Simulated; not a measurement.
CuC₂NO⁺, that is Cu(CO)(CN) with one electron fewer. Charge 1, multiplicity 2. Geometry PBE0-D4/def2-SVP, that of the neutral singlet; atoms count from 1.

Cartesian coordinates in Å:
```
Cu 0.010 -0.022 0.002
C 0.104 -1.702 -0.746
O 0.153 -2.726 -1.213
C -0.100 1.692 0.747
N -0.167 2.758 1.210
```

Estimate the Mulliken populations from the PBE0/def2-TZVP orbitals of the program.


```csv
atom,charge (e),spin (α − β),d electrons
Cu1,0.47,0.67,9.51
C2,0.28,-0.05,–
O3,0.15,0.00,–
C4,-0.02,0.09,–
N5,0.12,0.29,–
```
Mulliken values depend strongly on the basis.

Where does the spin sit?

Summed by element: Cu 0.67, C 0.05, O 0.00, N 0.29, of 1 unpaired in all. Largest on single atoms: Cu1 0.67, N5 0.29, C4 0.09.

And the Mayer bond orders between heavy atoms (over 0.3)?

Cu1–C2 0.71 (1.84 Å); Cu1–C4 0.84 (1.87 Å); C2–O3 2.57 (1.13 Å); C4–N5 2.83 (1.16 Å).
